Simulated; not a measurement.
All-electron atom: Rn2+ in [Hg] 6p4.

All-electron calculation, Dirac Kohn-Sham, Slater X-alpha with alpha = 0.871, spin-unpolarised, spherical densities, finite nucleus; open shells are shared between the two j in proportion to 2j + 1; Fermi nuclear charge, rms radius 5.6915 fm. Program: a radial shooting solver on a logarithmic mesh with Libxc functionals.

Energy parts (eV):
| part | energy |
|---|---|
| total | -645266.02 |
| kinetic | 764386.40 |
| electron-nucleus | -1640015.53 |
| Hartree | 244734.89 |
| exchange | -14371.78 |

Orbitals (lengths in bohr, moments of r in powers of bohr; r(max) is where P^2 peaks):
\begin{tabular}{lrrrr}
orbital & occ. & eigenvalue (eV) & r(max) & <r> \\ \hline
1s1/2 & 2 & -98592.36 & 0.009123 & 0.01504 \\
2s1/2 & 2 & -17999.85 & 0.05360 & 0.06245 \\
2p1/2 & 2 & -17348.33 & 0.03881 & 0.05092 \\
2p3/2 & 4 & -14581.97 & 0.04700 & 0.06034 \\
3s1/2 & 2 & -4443.322 & 0.1508 & 0.1622 \\
3p1/2 & 2 & -4142.066 & 0.1400 & 0.1528 \\
3p3/2 & 4 & -3515.027 & 0.1564 & 0.1699 \\
3d3/2 & 4 & -3017.885 & 0.1208 & 0.1470 \\
3d5/2 & 6 & -2886.101 & 0.1253 & 0.1521 \\
4s1/2 & 2 & -1081.572 & 0.3371 & 0.3553 \\
4p1/2 & 2 & -947.4449 & 0.3335 & 0.3547 \\
4p3/2 & 4 & -789.0938 & 0.3661 & 0.3898 \\
4d3/2 & 4 & -569.6792 & 0.3552 & 0.3900 \\
4d5/2 & 6 & -540.0082 & 0.3649 & 0.4009 \\
4f5/2 & 6 & -252.4818 & 0.3160 & 0.4001 \\
4f7/2 & 8 & -245.2301 & 0.3204 & 0.4058 \\
5s1/2 & 2 & -227.2499 & 0.7163 & 0.7639 \\
5p1/2 & 2 & -178.0465 & 0.7430 & 0.8036 \\
5p3/2 & 4 & -144.3894 & 0.8164 & 0.8867 \\
5d3/2 & 4 & -73.0707 & 0.9096 & 1.038 \\
5d5/2 & 6 & -68.4226 & 0.9361 & 1.071 \\
6s1/2 & 2 & -42.6682 & 1.606 & 1.775 \\
6p1/2 & 1.33333 & -30.0579 & 1.793 & 2.021 \\
6p3/2 & 2.66667 & -25.2980 & 2.000 & 2.252 \\
\end{tabular}

The highest occupied level is 6p3/2 at -25.298 eV. The electron density at the nucleus is 3.757e+06 e/bohr^3. Summed over all electrons, <r^2> = 53.71 bohr^2, which gives a Langevin (diamagnetic) susceptibility term of -42.5 x 10^-6 cm^3/mol. For comparison, the ionisation energy in NIST's Atomic Spectra Database is 29 eV (semi-empirical). In exact Kohn-Sham theory the highest level is minus the ionisation energy, but local and semilocal functionals leave it too shallow, through self-interaction and a potential that decays too fast; potentials with the right tail come closer.

Beside tabulated values, note that spin-unpolarised runs miss the spin-polarisation part of the exchange energy of open shells.

Cost: the run behind this took 0.15 s (wall time) on one thread (processor not recorded).
